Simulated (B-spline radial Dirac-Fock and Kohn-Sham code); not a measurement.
## Dipole and non-dipole photoemission parameters of Hs 5p1/2

System: the Hs atom in the configuration [Rn] 5f14 6d6 7s2 (predicted ground configuration); threshold 554.2 eV (orbital energy of the model). Calculated with a radial atomic solver, using Dirac-Hartree-Slater photoionisation with a Latter tail; cross sections with all multipoles, angular parameters from the dipole term and its interference with E2.

The run's input, task.json:

```json
{"items": [{
  "Z": 108,
  "q": 0,
  "cfg": [[1, 0, 2], [2, 0, 2], [2, 1, 6], [3, 0, 2], [3, 1, 6], [3, 2, 10], [4, 0, 2], [4, 1, 6], [4, 2, 10], [4, 3, 14], [5, 0, 2], [5, 1, 6], [5, 2, 10], [5, 3, 14], [6, 0, 2], [6, 1, 6], [6, 2, 6], [7, 0, 2]],
  "A": 269,
  "rrms": 5.9666,
  "do": "xps",
  "hv": [60, 64.0, 80, 96.5, 112.0, 141.0, 315.0, 471.0, 1000, 1030.0, 1486.9, 2000, 2984.4, 3430.0, 3730.0, 4140.0, 4450.0, 5160.0, 5180.0, 5414.7, 6000, 8100.0, 8820.0, 11200.0, 11300.0, 11400.0, 11600.0, 11900.0, 13700.0, 14000.0]
}]}
```

Launch: `python xray2_run.py task.json out`

```
hν (eV)  σ (kb)      β      γ       δ
   1000    13.3  0.023  0.051   0.079
   1030    12.5  0.000  0.074   0.078
 1486.9    7.45  0.309  0.712   0.023
   2000    5.73  0.832  1.053  -0.019
 2984.4    3.85  1.324  0.962  -0.041
   3430    3.33  1.433  0.835  -0.042
   3730    3.06  1.487  0.749  -0.041
   4140    2.73  1.543  0.638  -0.039
   4450    2.52  1.576  0.561  -0.038
   5160       ?      ?      ?       ?
   5180    2.09  1.629  0.402  -0.035
 5414.7    1.97  1.642  0.359  -0.034
   6000    1.72  1.666  0.265  -0.032
   8100    1.12  1.705  0.074  -0.027
   8820   0.982  1.709  0.047  -0.026
  11200   0.671  1.709  0.045  -0.023
  11300   0.661  1.709  0.047  -0.023
  11400   0.652  1.708  0.049  -0.023
  11600   0.633  1.707  0.054  -0.023
  11900   0.607  1.706  0.062  -0.022
  13700   0.476  1.697  0.130  -0.020
  14000   0.458  1.695  0.144  -0.020
```

Q: Give the values at 5160 eV.

A: σ = 2.10 kb, β = 1.628, γ = 0.406, δ = -0.035.
